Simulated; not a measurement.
The numbers below are computed, except where a source is named.
Kinetic energies: the exact non-interacting value of the Kohn-Sham orbitals and orbital-free approximations, as 100 (|E| - |E exact|)/|E exact|, negative where the magnitude is too small. Species: Hs2+ [Rn] 5f14 6d5 7s1; Co4+ [Ar] 3d5; Kr [Kr]. Code: a radial shooting solver on a logarithmic mesh with Libxc functionals. Model: non-relativistic Kohn-Sham, LDA (Slater exchange, Perdew-Wang correlation), spin-polarised, spherical densities, point nucleus. Every spin shell is full or empty, so the densities are truly spherical. Functionals are evaluated on that one density, not self-consistently.

functional          Hs2+     Co4+       Kr
exact (hartree)  37537.5  1374.54  2747.81
Thomas-Fermi       -4.18    -6.48    -5.88
von Weizsacker    -68.03   -48.46   -53.72
TF + vW           +27.79   +45.05   +40.40
TF + vW/9          -0.63    -0.76    -0.73
TF + vW/5          +2.22    +3.82    +3.38
LC94               +0.04    -0.01    +0.03
APBEK              +0.05    +0.08    +0.10
revAPBEK           +0.17    +0.35    +0.32
Perdew 92          -0.62    -0.75    -0.72
Thakkar            -0.85    -0.41    -0.49
LKT               +14.22   +24.79   +21.72
PG1               +11.05   +19.75   +17.15
DePristo-Kress     -0.20    -0.09    -0.09
Ernzerhof          -0.45    -0.31    -0.40

Timing: 3 timed runs behind this took 0.21 to 0.49 s of wall time each, on one thread (processor not recorded).
